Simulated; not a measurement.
The same molecule with X = B, Al, In. PBE0-D4/def2-TZVP geometries, multiplicity 1. Each molecule was computed in one conformer, which needn't be the lowest.

Elements past krypton have def2 core potentials.

```json
{"X": "B", "molecule": "`C[B-]([PH3+])(Cl)Cl`", "mean X–C bond length / Å": "1.584", "mean X–Cl bond length / Å": "1.850", "mean X–P bond length / Å": "1.997", "HOMO energy (PBE0/def2-TZVPP) / eV": "-7.78", "LUMO energy (B3LYP/def2-TZVPP) / eV": "-0.48", "LUMO energy (ωB97M-V/def2-TZVPP) / eV": "1.57"}
{"X": "In", "molecule": "`[CH3][In-]([PH3+])([Cl])[Cl]`", "mean X–C bond length / Å": "2.133", "mean X–Cl bond length / Å": "2.361", "mean X–P bond length / Å": "2.751", "HOMO energy (PBE0/def2-TZVPP) / eV": "-7.93", "LUMO energy (B3LYP/def2-TZVPP) / eV": "-1.17", "LUMO energy (ωB97M-V/def2-TZVPP) / eV": "0.95"}
```

Give the row for X = Al, `[CH3][Al-]([PH3+])([Cl])[Cl]`. (Best estimate.)

The program gave:
| X | molecule | mean X–C bond length / Å | mean X–Cl bond length / Å | mean X–P bond length / Å | HOMO energy (PBE0/def2-TZVPP) / eV | LUMO energy (B3LYP/def2-TZVPP) / eV | LUMO energy (ωB97M-V/def2-TZVPP) / eV |
| --- | --- | --- | --- | --- | --- | --- | --- |
| Al | `[CH3][Al-]([PH3+])([Cl])[Cl]` | 1.940 | 2.130 | 2.518 | -8.01 | -0.81 | 1.27 |

From B to In the mean X–C bond length rises at each step, by 0.549 Å in all; the mean X–Cl bond length rises at each step, by 0.511 Å in all; the mean X–P bond length rises at each step, by 0.754 Å in all; the HOMO energy (PBE0/def2-TZVPP) isn't monotonic: highest at B, lowest at Al; the LUMO energy (B3LYP/def2-TZVPP) falls at each step, by 0.69 eV in all; the LUMO energy (ωB97M-V/def2-TZVPP) falls at each step, by 0.62 eV in all. Bonds lengthen as the atom grows down the group.

B3LYP here is the variant with VWN-RPA as its local correlation; programs differ in this.

Positive LUMOs are unbound, so they and the gaps depend on the basis.

Wall times of runs on species here (11 atoms): PBE0-D4/def2-TZVPP single point (3 runs), 3.5 to 4.6 s each; B97M-V/def2-TZVPP single point (3 runs), 9.5 to 13 s each; wB97M-V/def2-TZVPP single point (3 runs), 12 to 16 s each; PBE0-D4/def2-TZVP relaxation (3 runs), 24 s to 4.1 min each; PBE0-D4/def2-TZVP vibrational analysis (3 runs), 2.6 to 3.2 min each. They ran on 4 to 8 threads of Arm Neoverse V1 or Arm Neoverse V2 (where recorded). Some hosts were shared, so the times are rough. The program was a development build.
